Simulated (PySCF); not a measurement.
PySCF input file for B(F)2(OH)(HOMe) (CH₅BF₂O₂), SMILES CO.OB(F)F (of its parts, which are bonded in the computed structure), neutral, multiplicity 1, TDDFT-PBE/def2-SVPD. Geometry optimised at PBE-D3(BJ)/def2-SVP. The structure was generated by enumeration; whether it is a known compound was not checked. The values are those of a single conformer.

```python
import numpy as np
from pyscf import gto, scf, dft, tdscf

mol = gto.M(
    atom='''
    B     0.15275238    0.30726068    0.63414202
    F    -0.13624629    1.49234581    0.02780000
    F     1.44407836    0.14757583    1.05253089
    O    -0.88454689   -0.29960274    1.31651085
    H    -0.54621773   -1.02100933    1.87322547
    C    -0.84186301   -0.70512568   -1.77229076
    O     0.31223041   -0.76631106   -0.92119316
    H    -1.01220831    0.32187333   -2.15469751
    H    -1.69712261   -0.99296758   -1.13415090
    H    -0.74294284   -1.42362830   -2.61104247
    H     1.09395081   -0.42180162   -1.39581942
    ''',
    basis='def2-SVPD',
    charge=0,
    spin=0,
    max_memory=1600,
    verbose=4,
)
mf = dft.RKS(mol, xc='pbe').density_fit(auxbasis='def2-universal-jkfit')
mf.grids.level = 3
mf.conv_tol = 1e-9
mf.max_cycle = 100
mf.kernel()
mf.grids = dft.Grids(mol).set(level=1).build(with_non0tab=True)  # coarser grid for the response kernel
td = tdscf.TDDFT(mf)
td.singlet = True
td.nstates = 10
td.conv_tol = 1e-4
td.positive_eig_threshold = 1e-6
td.kernel(x0=td.get_init_guess(mf, 15))
td.analyze()
tt = tdscf.TDA(mf)
tt.singlet = False
tt.nstates = 4
tt.conv_tol = 1e-4
tt.positive_eig_threshold = 1e-6
tt.kernel(x0=tt.get_init_guess(mf, 9))
tt.analyze(verbose=3)
```

Program output:

```
PySCF version 2.14.0

[INPUT] verbose = 4
[INPUT] num. atoms = 11
[INPUT] num. electrons = 50
[INPUT] charge = 0
[INPUT] spin (= nelec alpha-beta = 2S) = 0
[INPUT] symmetry False subgroup None
[INPUT] Mole.unit = angstrom
[INPUT] Symbol           X                Y                Z      unit          X                Y                Z       unit  Magmom
[INPUT]  1 B      0.152752380000   0.307260680000   0.634142020000 AA    0.288660163075   0.580638534048   1.198354741878 Bohr   0.0
[INPUT]  2 F     -0.136246290000   1.492345810000   0.027800000000 AA   -0.257468173588   2.820124864042   0.052534386263 Bohr   0.0
[INPUT]  3 F      1.444078360000   0.147575830000   1.052530890000 AA    2.728912602811   0.278877901305   1.988995119745 Bohr   0.0
[INPUT]  4 O     -0.884546890000  -0.299602740000   1.316510850000 AA   -1.671551366436  -0.566167124769   2.487844946518 Bohr   0.0
[INPUT]  5 H     -0.546217730000  -1.021009330000   1.873225470000 AA   -1.032201914082  -1.929428004326   3.539883107860 Bohr   0.0
[INPUT]  6 C     -0.841863010000  -0.705125680000  -1.772290760000 AA   -1.590890523302  -1.332494418598  -3.349144149497 Bohr   0.0
[INPUT]  7 O      0.312230410000  -0.766311060000  -0.921193160000 AA    0.590029962661  -1.448118029625  -1.740802780223 Bohr   0.0
[INPUT]  8 H     -1.012208310000   0.321873330000  -2.154697510000 AA   -1.912796486909   0.608252440502  -4.071788175182 Bohr   0.0
[INPUT]  9 H     -1.697122610000  -0.992967580000  -1.134150900000 AA   -3.207096932707  -1.876436776772  -2.143234584929 Bohr   0.0
[INPUT] 10 H     -0.742942840000  -1.423628300000  -2.611042470000 AA   -1.403958493807  -2.690267590180  -4.934155167908 Bohr   0.0
[INPUT] 11 H      1.093950810000  -0.421801620000  -1.395819420000 AA    2.067267424646  -0.797089540698  -2.637716423149 Bohr   0.0

nuclear repulsion = 259.583292213856
number of shells = 72
number of NR pGTOs = 242
number of NR cGTOs = 172
basis = def2-SVPD
ecp = {}


[settings echo left out]
init E= -415.870606224179
  HOMO = -0.36279490642934  LUMO = -0.0469674618534759  gap/eV = 8.59410
cycle= 1 E= -415.359559803209  delta_E= 0.511  |g|= 1.01  |ddm|= 4.71
  HOMO = -0.117003511255368  LUMO = -0.0147563935585628  gap/eV = 2.78229
cycle= 2 E= -414.851661509304  delta_E= 0.508  |g|= 1.93  |ddm|= 2.61
  HOMO = -0.292508443007768  LUMO = -0.0338961868004244  gap/eV = 7.03720
cycle= 3 E= -415.540527046834  delta_E= -0.689  |g|= 0.16  |ddm|= 1.73
  HOMO = -0.278511015259328  LUMO = -0.0334001629419025  gap/eV = 6.66981
cycle= 4 E= -415.544146242895  delta_E= -0.00362  |g|= 0.0947  |ddm|= 0.218
  HOMO = -0.281798175682265  LUMO = -0.032458157913136  gap/eV = 6.78489
cycle= 5 E= -415.545586876532  delta_E= -0.00144  |g|= 0.0142  |ddm|= 0.0773
  HOMO = -0.281330912410469  LUMO = -0.0325321094555369  gap/eV = 6.77016
cycle= 6 E= -415.545622850983  delta_E= -3.6e-05  |g|= 0.00594  |ddm|= 0.0194
  HOMO = -0.281652192135043  LUMO = -0.0326506923434491  gap/eV = 6.77568
cycle= 7 E= -415.545630742887  delta_E= -7.89e-06  |g|= 0.0011  |ddm|= 0.00636
  HOMO = -0.281764014522759  LUMO = -0.032679987958967  gap/eV = 6.77792
cycle= 8 E= -415.54563087492  delta_E= -1.32e-07  |g|= 0.000725  |ddm|= 0.00143
  HOMO = -0.281783034581487  LUMO = -0.0326669422955064  gap/eV = 6.77879
cycle= 9 E= -415.54563096998  delta_E= -9.51e-08  |g|= 8.03e-05  |ddm|= 0.00063
  HOMO = -0.281780597626732  LUMO = -0.0326713150009823  gap/eV = 6.77861
cycle= 10 E= -415.545630971182  delta_E= -1.2e-09  |g|= 2.84e-05  |ddm|= 0.000138
  HOMO = -0.281783207121301  LUMO = -0.0326711429641908  gap/eV = 6.77868
cycle= 11 E= -415.545630971252  delta_E= -7.03e-11  |g|= 2.35e-05  |ddm|= 5.46e-05
  HOMO = -0.281780783802271  LUMO = -0.0326710335222442  gap/eV = 6.77862
Extra cycle  E= -415.545630970995  delta_E= 2.58e-10  |g|= 4.61e-05  |ddm|= 5.45e-05
converged SCF energy = -415.545630970995
tot grids = 43680
Overwritten attributes  positive_eig_threshold  of <class 'pyscf.tdscf.rks.CasidaTDDFT'>


******** <class 'pyscf.tdscf.rks.CasidaTDDFT'> for <class 'pyscf.df.df_jk.DFRKS'> ********
nstates = 10 singlet
deg_eia_thresh = 1.000e-03
wfnsym = None
conv_tol = 0.0001
eigh lindep = 1e-12
eigh level_shift = 0
eigh max_cycle = 100


Excitation energies (eV)
[6.83416797 7.18452762 7.56362605 7.84097257 7.96280348 8.13071789
 8.14160072 8.33939618 8.48888192 8.56402058]

** Singlet excitation energies and oscillator strengths **
Excited State   1:      6.83417 eV    181.42 nm  f=0.0208
      25 -> 26       -0.70378
Excited State   2:      7.18453 eV    172.57 nm  f=0.0032
      24 -> 26       -0.70303
Excited State   3:      7.56363 eV    163.92 nm  f=0.0071
      23 -> 26        0.70574
Excited State   4:      7.84097 eV    158.12 nm  f=0.0123
      25 -> 27       -0.69932
Excited State   5:      7.96280 eV    155.70 nm  f=0.0105
      25 -> 28        0.69698
Excited State   6:      8.13072 eV    152.49 nm  f=0.0032
      22 -> 26       -0.33927
      24 -> 27       -0.60782
Excited State   7:      8.14160 eV    152.28 nm  f=0.0086
      22 -> 26        0.61762
      24 -> 27       -0.33295
Excited State   8:      8.33940 eV    148.67 nm  f=0.0263
      24 -> 28        0.69555
Excited State   9:      8.48888 eV    146.05 nm  f=0.0048
      20 -> 26       -0.10978
      21 -> 26        0.67291
      23 -> 27       -0.17851
Excited State  10:      8.56402 eV    144.77 nm  f=0.0040
      20 -> 26       -0.69524
      21 -> 26       -0.11606

** Transition electric dipole moments (AU) **
state          X           Y           Z        Dip. S.      Osc.
  1         0.0505     -0.1481     -0.3159      0.1242      0.0208
  2         0.0979     -0.0658     -0.0649      0.0181      0.0032
  3         0.1584      0.0141     -0.1140      0.0383      0.0071
  4         0.1246      0.1894      0.1123      0.0640      0.0123
  5         0.0125     -0.1409     -0.1840      0.0539      0.0105
  6         0.0201     -0.0989     -0.0763      0.0160      0.0032
  7        -0.2000     -0.0332      0.0456      0.0432      0.0086
  8         0.0353     -0.3262     -0.1446      0.1285      0.0263
  9        -0.0858     -0.1140     -0.0534      0.0232      0.0048
 10        -0.0515      0.0770      0.1012      0.0188      0.0040

** Transition velocity dipole moments (imaginary part, AU) **
state          X           Y           Z        Dip. S.      Osc.
  1         0.0120     -0.0376     -0.0790      0.0078      0.0207
  2         0.0267     -0.0210     -0.0171      0.0014      0.0036
  3         0.0453      0.0047     -0.0333      0.0032      0.0076
  4         0.0359      0.0545      0.0338      0.0054      0.0125
  5         0.0033     -0.0426     -0.0546      0.0048      0.0110
  6         0.0059     -0.0321     -0.0225      0.0016      0.0035
  7        -0.0613     -0.0103      0.0143      0.0041      0.0091
  8         0.0133     -0.1065     -0.0456      0.0136      0.0296
  9        -0.0277     -0.0362     -0.0181      0.0024      0.0051
 10        -0.0146      0.0245      0.0323      0.0019      0.0039

** Transition magnetic dipole moments (imaginary part, AU) **
state          X           Y           Z
  1        -0.3841      0.1903      0.0027
  2         0.0417     -0.2730      0.4865
  3        -0.0010     -0.4210     -0.4123
  4         0.3203     -0.1780      0.0965
  5         0.0176      0.0027     -0.0662
  6        -0.1444     -0.0978      0.1726
  7         0.0062      0.4262     -0.0782
  8         0.3015      0.0681     -0.1137
  9        -0.0023     -0.6736     -0.1749
 10        -0.4324      0.1250      0.2707
Overwritten attributes  positive_eig_threshold  of <class 'pyscf.tdscf.rks.TDA'>


******** <class 'pyscf.tdscf.rks.TDA'> for <class 'pyscf.df.df_jk.DFRKS'> ********
nstates = 4 triplet
deg_eia_thresh = 1.000e-03
wfnsym = None
conv_tol = 0.0001
eigh lindep = 1e-12
eigh level_shift = 0
eigh max_cycle = 100


Excitation energies (eV)
[6.69396132 6.96802588 7.48319669 7.61317392]

** Triplet excitation energies and oscillator strengths **
Excited State   1:      6.69396 eV    185.22 nm  f=0.0000
Excited State   2:      6.96803 eV    177.93 nm  f=0.0000
Excited State   3:      7.48320 eV    165.68 nm  f=0.0000
Excited State   4:      7.61317 eV    162.85 nm  f=0.0000
```

The run converged.
